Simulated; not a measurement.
Values are calculated unless marked as measured or tabulated.
Kinetic energies: the exact non-interacting value of the Kohn-Sham orbitals and orbital-free approximations, as 100 (|E| - |E exact|)/|E exact|, negative where the magnitude is too small. Species: B2+ [He] 2s1; Yb [Xe] 4f14 6s2. Level of theory: non-relativistic Kohn-Sham, exchange-only PBE, spin-polarised, spherical densities, point nucleus (a radial shooting solver on a logarithmic mesh with Libxc functionals). Every spin shell is full or empty, so the densities are truly spherical. Functionals are evaluated on that one density, not self-consistently.

functional           B2+       Yb
exact (hartree)  23.3339  13391.2
Thomas-Fermi      -10.00    -4.89
von Weizsacker     -4.97   -62.92
TF + vW           +85.04   +32.19
TF + vW/9          +0.56    -0.77
TF + vW/5          +9.01    +2.52
LC94               +0.37    -0.05
revAPBEK           +1.16    +0.13
Thakkar            +0.60    -0.81
Pearson            -3.96    -0.94
LKT               +56.18   +16.69
PG1               +48.81   +13.02
DePristo-Kress     -0.14    -0.26
Ernzerhof          +3.34    -0.55

Time and hardware: of two timed runs behind this, the shorter needed 0.12 s of wall time and the longer 0.45 s, on one thread of Arm Neoverse N1. The hosts were shared with other jobs, which can slow a run.
